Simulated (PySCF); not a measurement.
Isomers of C6H14Ge. The calculation used PBE0-D3(BJ)/def2-SVP geometry optimisation, gas phase in PySCF 2.14.0. Energies are electronic, without zero-point or thermal terms, for one conformer each. No frequencies were run at this level. Point groups hold within 0.08 Å.

**Question.** Rank from lowest to highest electronic energy at this level (kcal/mol).
A. `[CH3:1][CH2:2][GeH:3]1[CH2:4][CH2:5][CH2:6][CH2:7]1` with C1–C2–Ge3–C4 170°, C2–Ge3–C4–C5 -102°, Ge3–C4–C5–C6 -39°, C4–C5–C6–C7 52°, C5–C6–C7–Ge3 -36°
B. `[CH3:1][GeH2:2][CH:3]1[CH2:4][CH2:5][CH2:6][CH2:7]1` with C1–Ge2–C3–C4 56°, Ge2–C3–C4–C5 165°, C3–C4–C5–C6 -25°, C4–C5–C6–C7 0°, C5–C6–C7–C3 25°
C. `[CH3:1][C@H:2]1[CH2:3][CH2:4][CH2:5][GeH2:6][CH2:7]1` with C1–C2–C3–C4 -169°, C2–C3–C4–C5 -68°, C3–C4–C5–Ge6 55°, C4–C5–Ge6–C7 -43°
D. `[CH3:1][C@H:2]1[CH2:3][CH2:4][CH2:5][CH2:6][GeH2:7]1` with C1–C2–C3–C4 -179°, C2–C3–C4–C5 -68°, C3–C4–C5–C6 67°, C4–C5–C6–Ge7 -55°
E. `[CH2:1]=[C:2]([CH3:3])[GeH2:4][CH:5]([CH3:6])[CH3:7]` with C1–C2–Ge4–C5 -113°, C2–Ge4–C5–C6 57°
F. `[CH2:1]=[C:2]([CH3:3])[C@@H:4]([CH3:5])[CH2:6][GeH3:7]` with C1–C2–C4–C5 120°, C2–C4–C6–Ge7 52°

**Answer.** C (0.0), A (1.3), D (1.4), B (4.8), E (25.6), F (25.9).

As drawn, the highest has a C=C bond outside aromatic rings, which the lowest lacks. Neighbours under 2.5 kcal/mol apart (C[C@H]1CC[CH2][GeH2][CH2]1 and C[CH2][GeH]1[CH2]CC[CH2]1; C[CH2][GeH]1[CH2]CC[CH2]1 and C[C@H]1CCC[CH2][GeH2]1; C=[C](C)[GeH2][CH](C)C and C=C(C)[C@@H](C)[CH2][GeH3]) can change places with a better method, another conformer or zero-point energy.

| SMILES | E (Eh) | E rel (kcal/mol) | dipole (D) | point group | A, B, C (MHz) |
| --- | --- | --- | --- | --- | --- |
| C[C@H]1CC[CH2][GeH2][CH2]1 | -2313.11632 | 0.0 | 0.74 | C1 | 2739, 1331, 960.7 |
| C[CH2][GeH]1[CH2]CC[CH2]1 | -2313.11424 | 1.3 | 0.51 | C1 | 3467, 1234, 1103 |
| C[C@H]1CCC[CH2][GeH2]1 | -2313.11416 | 1.4 | 0.79 | C1 | 2133, 1831, 1065 |
| [CH3][GeH2][CH]1CCCC1 | -2313.10872 | 4.8 | 0.80 | C1 | 4126, 950.7, 818.6 |
| C=[C](C)[GeH2][CH](C)C | -2313.07556 | 25.6 | 0.86 | C1 | 2795, 1123, 1026 |
| C=C(C)[C@@H](C)[CH2][GeH3] | -2313.07501 | 25.9 | 1.12 | C1 | 2461, 1019, 870.5 |

**Question.** How do the relative energies change in single points at PBE0/pcSseg-1 (no added dispersion term) on the same geometries?

**Answer.** 
```json
{"SMILES": "C[C@H]1CC[CH2][GeH2][CH2]1", "PBE0-D3(BJ)/def2-SVP (kcal/mol)": "0.0", "PBE0/pcSseg-1 (kcal/mol)": "0.0", "shift": "0.0"}
{"SMILES": "C[CH2][GeH]1[CH2]CC[CH2]1", "PBE0-D3(BJ)/def2-SVP (kcal/mol)": "1.3", "PBE0/pcSseg-1 (kcal/mol)": "0.2", "shift": "-1.1"}
{"SMILES": "C[C@H]1CCC[CH2][GeH2]1", "PBE0-D3(BJ)/def2-SVP (kcal/mol)": "1.4", "PBE0/pcSseg-1 (kcal/mol)": "1.5", "shift": "+0.1"}
{"SMILES": "[CH3][GeH2][CH]1CCCC1", "PBE0-D3(BJ)/def2-SVP (kcal/mol)": "4.8", "PBE0/pcSseg-1 (kcal/mol)": "3.8", "shift": "-1.0"}
{"SMILES": "C=[C](C)[GeH2][CH](C)C", "PBE0-D3(BJ)/def2-SVP (kcal/mol)": "25.6", "PBE0/pcSseg-1 (kcal/mol)": "22.5", "shift": "-3.1"}
{"SMILES": "C=C(C)[C@@H](C)[CH2][GeH3]", "PBE0-D3(BJ)/def2-SVP (kcal/mol)": "25.9", "PBE0/pcSseg-1 (kcal/mol)": "24.2", "shift": "-1.7"}
```

Each column counts from its own lowest isomer. The order is unchanged; the largest shift is 3.1 kcal/mol.

Wall times with 21 atoms in the input: PBE0/pcSseg-1 NMR shielding (6 runs), 30 to 90 s each; PBE0-D3(BJ)/def2-SVP geometry optimisation (6 runs), 78 s to 4.2 min each. They ran on one thread of various AMD EPYC, Arm Neoverse and Intel Xeon processors. Each time covers all that its run computed. The hosts were shared with other jobs, which can slow a run.
